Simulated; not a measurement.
Reactions of CH₂GaNO, SMILES `N#[C][GaH][OH]`.

Gas-phase electronic energies from the program, PBE0-D4/def2-TZVP geometries. CCSD(T)/CBS is the MP2 limit (def2-TZVPP, def2-QZVPP) plus CCSD(T) − MP2 in def2-TZVPP, frozen cores. This one scheme is used for every species. Functionals use def2-TZVPP. B3LYP here is the variant with VWN-RPA as its local correlation; programs differ in this. def2 core potentials past Kr. For Ga, In outer-core shells are correlated without core-valence functions, which leaves a few kJ/mol of doubt a bond. Scalar relativity is left out up to krypton. One conformer a species, not always the lowest.

| reaction | PBE-D4 (kJ/mol) | B2PLYP (kJ/mol) | B3LYP-D4 (kJ/mol) | CCSD(T)/CBS(def2) (kJ/mol) |
| --- | --- | --- | --- | --- |
| `N#[C][GaH][OH]` + H₂S → `[OH][GaH][SH]` + `C#N` | -54 | -48 | -50 | -50 |
| `N#[C][GaH][OH]` + H₂ → `[OH][GaH2]` + `C#N` | 25 | 26 | 25 | 29 |
| `N#[C][GaH][OH]` + H₂O → `[OH][GaH][OH]` + `C#N` | -19 | -22 | -21 | -17 |
| `N#[C][GaH][OH]` + `[CH3][AlH2]` → `[OH][GaH][CH2][AlH2]` + `C#N` | 27 | 36 | 32 | 26 |
| `N#[C][GaH][OH]` + CH₃OH → `C[O][GaH][OH]` + `C#N` | -15 | -17 | -18 | -16 |
| `N#[C][GaH][OH]` + `C#C` → `C#CC#N` + `[OH][GaH2]` | 26 | 47 | 39 | 61 |
| `N#[C][GaH][OH]` + `[InH3]` → `N#[C][InH2]` + `[OH][GaH2]` | -5 | -6 | -5 | -7 |

Largest T1 diagnostic: 0.015, for `N#[C][GaH][OH]`.

Wall times of runs on species here (2 to 10 atoms): PBE0-D4/def2-TZVPP single point (16 runs), 0.05 to 5 s each on 2 to 4 threads; PBE0-D4/def2-TZVP vibrational analysis (15 runs), 0.15 s to 2.4 min each on 2 to 4 threads, plus one NVIDIA H100 GPU for one of the runs. They ran on various AMD EPYC and Arm Neoverse processors (where recorded). Some hosts and some GPUs were shared with other jobs. The program was a development build.
